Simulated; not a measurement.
Reactions of C₂H₉AlSSi (`C[SiH](C)[S][AlH2]`).

Gas-phase electronic energies from the program, PBE0-D4/def2-TZVP geometries. CCSD(T)/CBS is the MP2 limit (def2-TZVPP, def2-QZVPP) plus CCSD(T) − MP2 in def2-TZVPP, frozen cores. This one scheme is used for every species, atoms too. For atomizations the MP2-based limit and the directly extrapolated one differ by several kJ/mol either way, and by 10 to 25 for some Ge, Se and Sn compounds, so smaller differences from it don't rank the levels. Functionals use def2-TZVPP. B3LYP here is the variant with VWN-RPA as its local correlation; programs differ in this. Open shells (•) are unrestricted, without spin–orbit coupling. Spin–orbit coupling would lower the free atoms: a little for Al, C, S, Si. def2 core potentials past Kr. For Br, Te outer-core shells are correlated without core-valence functions, so the limit isn't a true one: a few kJ/mol of doubt a bond, and 10 to 20 or more in all where bonds break to atoms. Scalar relativity is left out up to krypton. One conformer a species, not always the lowest. Close contacts that the SMILES don't draw, and that count in the energies: H···Al 1.93 Å in `C[SiH](C)[S][AlH2]`; H···Al 1.96 Å in `C[SiH]([SiH3])[S][AlH2]`.

| reaction | B3LYP-D4 (kJ/mol) | CCSD(T)/CBS(def2) (kJ/mol) |
| --- | --- | --- |
| `C[SiH](C)[S][AlH2]` + H₂Te → `C[SiH](C)[TeH]` + `[AlH2][SH]` | 6 | 8 |
| `C[SiH](C)[S][AlH2]` + `BN[SiH2]C` → `BN([SiH2]C)[SiH](C)C` + `[AlH2][SH]` | 16 | 22 |
| `C[SiH](C)[S][AlH2]` → Al• + 2 C• + 9 H• + S• + Si• | 4798 | 4820 |
| `C[SiH](C)[S][AlH2]` + `CB[SiH2][SiH2]Cl` → `CB[SiH2][AlH2]` + `C[SiH](C)S[SiH2]Cl` | 49 | 55 |
| `C[SiH](C)[S][AlH2]` → `C[Si]C` + `[AlH2][SH]` | 296 | 309 |
| `C[SiH](C)[S][AlH2]` → `C[S][AlH2]` + `C[SiH]` | 359 | 374 |
| `C[SiH](C)[S][AlH2]` + HBr → `C[SiH](C)Br` + `[AlH2][SH]` | -35 | -32 |
| `C[SiH](C)[S][AlH2]` + SiH₄ → `C[SiH]([SiH3])[S][AlH2]` + CH₄ | -4 | 0 |
| `C[SiH](C)[S][AlH2]` + `S[SiH2]Cl` → `C[SiH](C)S[SiH2]Cl` + `[AlH2][SH]` | -8 | -1 |
| `C[SiH](C)[S][AlH2]` + `CNC` → `CN(C)[SiH](C)C` + `[AlH2][SH]` | 18 | 26 |

Largest T1 diagnostic: 0.018, for Al•.

Wall-clock times of runs on species here (2 to 21 atoms): PBE0-D4/def2-TZVPP single point (20 runs), 0.25 to 12 s each on 2 to 4 threads, plus one NVIDIA H100 GPU for 3 of the runs; CCSD(T)/def2-QZVPP single point (7 runs), 3 s to 3.9 min each on 2 threads, plus one NVIDIA H100 GPU for one of the runs; PBE0-D4/def2-TZVP relaxation (20 runs), 0.85 s to 1.7 min each on 2 to 4 threads, plus one NVIDIA H100 GPU for 3 of the runs; PBE0-D4/def2-TZVP vibrational analysis (15 runs), 1.5 s to 4.7 min each on 2 to 4 threads. They ran on various AMD EPYC, Arm Neoverse and Intel Xeon processors (where recorded). Some hosts and some GPUs were shared with other jobs. The program was a development build.
